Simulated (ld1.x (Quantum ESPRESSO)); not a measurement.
## LDA (PZ) ultrasoft dataset for Sb, scalar-relativistic all-electron reference.

Input for ld1.x (Quantum ESPRESSO) 7.5:

```
&input
   title='Sb', zed=51., rel=1, dft='PZ', iswitch=3,
   config='[Kr] 4d10 5s2 5p3',
   nld=2, rlderiv=2.90, eminld=-3.0, emaxld=5.0, deld=0.02
 /
 &inputp
   pseudotype=3, tm=.true., lloc=-1, rcloc=1.90,
   nlcc=.true., new_core_ps=.true., rcore=1.30,
   file_pseudopw='Sb.UPF', file_wfcaegen='ae.wfc', file_wfcncgen='nc.wfc', file_beta='beta', file_chi='chi', file_wfcusgen='us.wfc'
 /
4
5S  1  0   2.00   0.00  1.60  2.10  0.0
5S  1  0   0.00   0.50  1.60  2.10  0.0
5P  2  1   3.00   0.00  1.95  2.65  0.0
5P  2  1   0.00   4.25  1.95  2.65  0.0
 &test
   configts(1)='5s2 5p3'
 /
```

Command:

```bash
ld1.x < Sb.in > Sb.out
```

Output (shortened: banner, matrices, multipoles, cross overlaps and the repeated all-electron block are left out):

```
Program LD1 v.7.5
     --------------------------- All-electron run ----------------------------

     Sb
     scalar relativistic calculation

     atomic number is 51.00
     dft =PZ   lsd =0 sic =0 latt =0  beta=0.20 tr2=1.0E-14
     Exchange-correlation= PZ
                           (   1   1   0   0   0   0   0)
     mesh =1243 r(mesh) =  98.80758 a.u. xmin = -7.00 dx = 0.01250
     1 Ry =  13.60569312 eV, c = 137.03599908

     n l     nl                  e(Ry)          e(Ha)          e(eV)
     1 0     1S 1( 2.00)     -2224.8649     -1112.4325    -30270.8293
     2 0     2S 1( 2.00)      -338.6284      -169.3142     -4607.2746
     2 1     2P 1( 6.00)      -304.1831      -152.0916     -4138.6221
     3 0     3S 1( 2.00)       -66.3504       -33.1752      -902.7430
     3 1     3P 1( 6.00)       -55.1211       -27.5606      -749.9614
     4 0     4S 1( 2.00)       -10.9139        -5.4569      -148.4905
     4 1     4P 1( 6.00)        -7.4675        -3.7337      -101.6004
     3 2     3D 1(10.00)       -37.9345       -18.9673      -516.1256
     4 2     4D 1(10.00)        -2.4660        -1.2330       -33.5520
     5 0     5S 1( 2.00)        -0.9620        -0.4810       -13.0887
     5 1     5P 1( 3.00)        -0.3674        -0.1837        -4.9986

     final scf error:  8.4E-15 reached in  36 iterations

     Etot =  -12951.934048 Ry,   -6475.967024 Ha, -176220.040001 eV

     Ekin =   13543.041591 Ry,    6771.520796 Ha,  184262.467844 eV
     Encl =  -31335.967830 Ry,  -15667.983915 Ha, -426347.562012 eV
     Eh   =    5170.137657 Ry,    2585.068829 Ha,   70343.306368 eV
     Exc  =    -329.145466 Ry,    -164.572733 Ha,   -4478.252201 eV

     normalization and overlap integrals

     s(1S/1S) =  1.000000  <r> =   0.0284  <r2> =    0.0011  r(max) =   0.0184
     s(2S/2S) =  1.000000  <r> =   0.1227  <r2> =    0.0178  r(max) =   0.1034
     s(2P/2P) =  1.000000  <r> =   0.1072  <r2> =    0.0140  r(max) =   0.0826
     s(3S/3S) =  1.000000  <r> =   0.3311  <r2> =    0.1253  r(max) =   0.2991
     s(3P/3P) =  1.000000  <r> =   0.3292  <r2> =    0.1257  r(max) =   0.2954
     s(4S/4S) =  1.000000  <r> =   0.7907  <r2> =    0.7075  r(max) =   0.7266
     s(4P/4P) =  1.000000  <r> =   0.8524  <r2> =    0.8302  r(max) =   0.7639
     s(3D/3D) =  1.000000  <r> =   0.3056  <r2> =    0.1108  r(max) =   0.2449
     s(4D/4D) =  1.000000  <r> =   1.0318  <r2> =    1.2597  r(max) =   0.8442
     s(5S/5S) =  1.000000  <r> =   2.2156  <r2> =    5.5952  r(max) =   1.8789
     s(5P/5P) =  1.000000  <r> =   2.9038  <r2> =    9.8247  r(max) =   2.3237

     ------------------------ End of All-electron run ------------------------

     --------------------- Generating US pseudopotential ---------------------

      Generating local potential from pseudized AE potential:
      Matching radius rcloc =   1.9000

      Local pseudo, rcloc= 1.903 Estimated cut-off energy=     6.88 Ry

      Computing core charge for nlcc:

       r > 1.31 : true rho core
      Core charge pseudized with two Bessel functions
      Integrated core pseudo-charge :  21.97

      Wfc   5S  rcut= 1.597  Using Troullier-Martins method
      Wfc-us  5S rcutus= 2.103  Estimated cut-off energy=    10.49 Ry

      Wfc   5S  rcut= 1.597  Using Troullier-Martins method
      Wfc-us  5S rcutus= 2.103  Estimated cut-off energy=    13.46 Ry

      Wfc   5P  rcut= 1.951  Using Troullier-Martins method
      Wfc-us  5P rcutus= 2.633  Estimated cut-off energy=    11.05 Ry

      Wfc   5P  rcut= 1.951  Using Troullier-Martins method
      Wfc-us  5P rcutus= 2.633  Estimated cut-off energy=    23.96 Ry

     ------------------- End of pseudopotential generation -------------------

     Computing logarithmic derivative in   2.89199
     Computing logarithmic derivative in   2.89199
     Computing the partial wave expansion
     R is outside the sphere for l=    0 j= 0.00
     R is outside the sphere for l=    0 j= 0.00
     R is outside the sphere for l=    1 j= 0.00
     R is outside the sphere for l=    1 j= 0.00

     ---------------------- Testing the pseudopotential ----------------------

     Sb
     scalar relativistic calculation

     atomic number is 51.00   valence charge is  5.00
     dft =PZ   lsd =0 sic =0 latt =0  beta=0.20 tr2=1.0E-14
     mesh =1243 r(mesh) =  98.80758 xmin = -7.00 dx = 0.01250

     n l     nl             e AE (Ry)        e PS (Ry)    De AE-PS (Ry)
     1 0     5S   1( 2.00)       -0.96200       -0.96200        0.00000
     2 1     5P   1( 3.00)       -0.36739       -0.36739        0.00000

     eps = 7.9E-16  iter =  3

     Etot =  -12951.934048 Ry,   -6475.967024 Ha, -176220.040001 eV
     Etotps =   -58.571726 Ry,     -29.285863 Ha,    -796.908926 eV

     Ekin =       3.687976 Ry,       1.843988 Ha,      50.177463 eV
     Encl =     -22.155544 Ry,     -11.077772 Ha,    -301.441529 eV
     Ehrt =       8.606327 Ry,       4.303164 Ha,     117.095045 eV
     Ecxc =     -50.997484 Ry,     -25.498742 Ha,    -693.856111 eV
     (Ecc =     -47.437085 Ry,     -23.718542 Ha,    -645.414420 eV)
     Epseu=       2.286999 Ry,       1.143500 Ha,      31.116207 eV

     ---------------------- End of pseudopotential test ----------------------
```

Generation and configuration tests took about 1.5 s on one core of a shared server CPU.
